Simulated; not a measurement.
Final energies of ReCl3 in kcal/mol relative to the state "quintet", each level at its own relaxed geometry (unnamed code in def2-TZVP with def2 ECPs; open shells unrestricted; singlets unrestricted at r2SCAN, unrestricted at B3LYP (VWN5), unrestricted at PBE0). An optimiser finds the nearest stationary point, so a lower structure may exist.

A dagger marks a broken-symmetry M_S = 0 solution, which mixes the singlet with higher spin states; where it is the zero, the whole column rests on it.

The multiplicity alone is fixed; the levels may sit in different spatial states of the open shells.

The structure taken as zero, at PBE0/def2-TZVP with def2 ECPs:

```xyz
4

Re    -0.1022     0.1732    -0.0005
Cl     2.0913    -0.3265     0.0194
Cl    -1.2204     2.1296    -0.0044
Cl    -0.7688    -1.9764    -0.0145
```
Charge 0, spin multiplicity 5.

```tsv
state	ends at PBE0 as	r2SCAN	B3LYP (VWN5)	PBE0
triplet	bonds of the start, trigonal planar (D3h)	9.8	5.2	9.5
singlet	bonds of the start, trigonal planar (C2v)	16.0†	11.9†	16.8†
quintet	bonds of the start, planar with angles of 94°, 133° and 133° (C2v)	0.0	0.0	0.0
```

Spin–orbit coupling is left out, which matters for heavy atoms.
singlet at PBE0: With <S²> = 1.26, this M_S = 0 solution mixes singlet and higher spin states and is not a pure singlet.
